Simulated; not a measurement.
Results of a calculation; reference values are marked as such.
Neutral astatine, configuration [Xe] 4f13.5 5d10 6s2 6p5.5 (fractional occupations, a model configuration). Level of theory: Dirac Kohn-Sham, PBEsol, spin-unpolarised, spherical densities, finite nucleus; open shells fill j = l - 1/2 first; Fermi nuclear charge, rms radius 5.5391 fm (a radial shooting solver on a logarithmic mesh with Libxc functionals).

X-ray form factor f0, the Fourier transform of the density (f0(0) = 85):

sin(theta)/lambda (1/angstrom)  f0 (electrons)
0.05                                    83.647
0.1                                     80.189
0.15                                    75.809
0.2                                     71.381
0.25                                    67.255
0.3                                     63.477
0.4                                     56.747
0.5                                     50.893
0.6                                     45.844
0.8                                     37.857
1                                       31.803
1.25                                    25.838
1.5                                     21.311
2                                       15.954

Time and hardware: the calculation behind this needed 0.22 s (wall time) on one thread of Arm Neoverse N1. The host was shared with other jobs, which can slow a run.
